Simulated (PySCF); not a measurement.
Isomers of C2H9BSi, mass 72.057 u with the commonest isotopes. Method used: PBE0-D3(BJ)/def2-SVP geometry optimisation, gas phase in PySCF. One conformer each, none proved a minimum here; rigid rotors.

Task: Order these by rotational constant A, smallest first.
A. `[BH2:1][CH2:2][CH2:3][SiH3:4]` with H–B1–C2–C3 17° and -168°, B1–C2–C3–Si4 74°
B. `CB([SiH3])C` (BMe2(SiH3))
C. `[CH3:1][BH:2][CH2:3][SiH3:4]` with C1–B2–C3–Si4 -91°

Result: B (7036 MHz), A (11204 MHz), C (11944 MHz).

Task: Order these by out-of-plane moment Σ m c² = (Ia + Ib − Ic)/2, smallest first.
A. `[CH3:1][BH:2][CH2:3][SiH3:4]` with C1–B2–C3–Si4 -91°
B. `[BH2:1][CH2:2][CH2:3][SiH3:4]` with H–B1–C2–C3 17° and -168°, B1–C2–C3–Si4 74°
C. BMe2(SiH3) (`CB(C)[SiH3]`)

Result: C (5.99 u·Å²), B (12.28 u·Å²), A (13.02 u·Å²).

Task: Order these by rotational constant B, largest first.
A. `[BH2:1][CH2:2][CH2:3][SiH3:4]` with H–B1–C2–C3 17° and -168°, B1–C2–C3–Si4 74°
B. BMe2(SiH3), `CB(C)[SiH3]`
C. `[CH3:1][BH:2][CH2:3][SiH3:4]` with C1–B2–C3–Si4 -91°

Result: B (3541 MHz), A (3013 MHz), C (2752 MHz).

| SMILES | point group | Ia (u·Å²) | Ib (u·Å²) | Ic (u·Å²) | κ | μa (D) | μb (D) | μc (D) |
| --- | --- | --- | --- | --- | --- | --- | --- | --- |
| BCC[SiH3] | C1 | 45.11 | 167.74 | 188.29 | -0.92 | 0.33 | 1.13 | 0.04 |
| CB(C)[SiH3] | near Cs | 71.83 | 142.71 | 202.55 | -0.54 | 1.53 | 0.10 | 0.02 |
| CBC[SiH3] | C1 | 42.31 | 183.64 | 199.90 | -0.95 | 0.24 | 0.26 | 0.62 |

Cost: 3 timed runs behind this (PBE0-D3(BJ)/def2-SVP geometry optimisation; inputs of 13 atoms) needed 22 to 59 s of wall time each, on one thread of various Arm Neoverse and Intel Xeon processors. The hosts were shared with other jobs, which can slow a run.
